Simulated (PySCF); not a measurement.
C₂H₃S (SMILES [CH]1CS1), doublet, at a GFN2-xTB geometry; HF/3-21G run with PySCF.

Input for PySCF:
```python
from pyscf import gto, scf

mol = gto.M(
    atom='''
C     0.05294100   -0.72357840   -0.77568242
S    -0.04899591   -0.07457410    0.80861060
C    -0.03531601    0.72953333   -0.83481913
H     0.83595114   -1.37166937   -1.11628781
H     0.82720979    1.35163118   -1.06004096
H    -0.98497645    1.17749431   -1.09843144
''',
    basis='3-21g',
    spin=1,
    verbose=4,
)

mf = scf.UHF(mol)
mf.damp = 0.5
mf.diis_start_cycle = 5
mf.kernel()
```

The log (banner, timings and long lists left out):

```
PySCF version 2.14.0

[INPUT] verbose = 4
[INPUT] num. atoms = 6
[INPUT] num. electrons = 31
[INPUT] charge = 0
[INPUT] spin (= nelec alpha-beta = 2S) = 1
[INPUT] symmetry False subgroup None
[INPUT] Mole.unit = angstrom
[INPUT] Symbol           X                Y                Z      unit          X                Y                Z       unit  Magmom
[INPUT]  1 C      0.052941000000  -0.723578400000  -0.775682420000 AA    0.100043990761  -1.367365005651  -1.465827333440 Bohr   0.0
[INPUT]  2 S     -0.048995910000  -0.074574100000   0.808610600000 AA   -0.092588851124  -0.140924624986   1.528052575420 Bohr   0.0
[INPUT]  3 C     -0.035316010000   0.729533330000  -0.834819130000 AA   -0.066737586712   1.378618192442  -1.577579519248 Bohr   0.0
[INPUT]  4 H      0.835951140000  -1.371669370000  -1.116287810000 AA    1.579718708118  -2.592079442755  -2.109478237091 Bohr   0.0
[INPUT]  5 H      0.827209790000   1.351631180000  -1.060040960000 AA    1.563199950659   2.554212751623  -2.003187095221 Bohr   0.0
[INPUT]  6 H     -0.984976450000   1.177494310000  -1.098431440000 AA   -1.861335729646   2.225141759134  -2.075734588212 Bohr   0.0

nuclear repulsion = 94.403504324661
number of shells = 23
number of NR pGTOs = 66
number of NR cGTOs = 37
basis = 3-21g
ecp = {}

******** <class 'pyscf.scf.uhf.UHF'> ********
method = UHF
initial guess = minao
damping factor = 0.5
level_shift factor = 0
DIIS = <class 'pyscf.scf.diis.CDIIS'>
diis_start_cycle = 5
diis_space = 8
diis_damp = 0
SCF conv_tol = 1e-09
SCF conv_tol_grad = None
SCF max_cycles = 50
direct_scf = True
direct_scf_tol = 1e-13
number electrons alpha = 16  beta = 15
Set gradient conv threshold to 3.16228e-05
init E= -472.845292069985

cycle= 1 E= -472.438663820744  delta_E= 0.407  |g|= 0.263  |ddm|=  1.8
cycle= 2 E= -472.484368996664  delta_E= -0.0457  |g|= 0.109  |ddm|= 0.36
cycle= 3 E= -472.492865344331  delta_E= -0.0085  |g|= 0.0704  |ddm|= 0.133
cycle= 4 E= -472.496686138085  delta_E= -0.00382  |g|= 0.0484  |ddm|= 0.0789
cycle= 5 E= -472.500070368883  delta_E= -0.00338  |g|= 0.0233  |ddm|= 0.104
cycle= 6 E= -472.501159587062  delta_E= -0.00109  |g|= 0.0145  |ddm|= 0.0497
cycle= 7 E= -472.501908828752  delta_E= -0.000749  |g|= 0.00562  |ddm|= 0.0656
cycle= 8 E= -472.502014626688  delta_E= -0.000106  |g|= 0.00289  |ddm|= 0.0253
cycle= 9 E= -472.502034928989  delta_E= -2.03e-05  |g|= 0.00132  |ddm|= 0.0123
cycle= 10 E= -472.502040606132  delta_E= -5.68e-06  |g|= 0.000609  |ddm|= 0.00712
cycle= 11 E= -472.502041915913  delta_E= -1.31e-06  |g|= 0.000262  |ddm|= 0.00358
cycle= 12 E= -472.502042161999  delta_E= -2.46e-07  |g|= 0.000122  |ddm|= 0.00157
cycle= 13 E= -472.502042213249  delta_E= -5.13e-08  |g|= 7.73e-05  |ddm|= 0.000573
cycle= 14 E= -472.502042237974  delta_E= -2.47e-08  |g|= 4.97e-05  |ddm|= 0.000406
cycle= 15 E= -472.502042252727  delta_E= -1.48e-08  |g|= 2.02e-05  |ddm|= 0.000466
cycle= 16 E= -472.502042254878  delta_E= -2.15e-09  |g|= 7.93e-06  |ddm|= 0.000202
cycle= 17 E= -472.502042255111  delta_E= -2.33e-10  |g|= 2.02e-06  |ddm|= 6.45e-05
Extra cycle  E= -472.502042255119  delta_E= -8.07e-12  |g|= 1.26e-06  |ddm|= 5.14e-06
converged SCF energy = -472.502042255119  <S^2> = 0.7655419  2S+1 = 2.015482
```
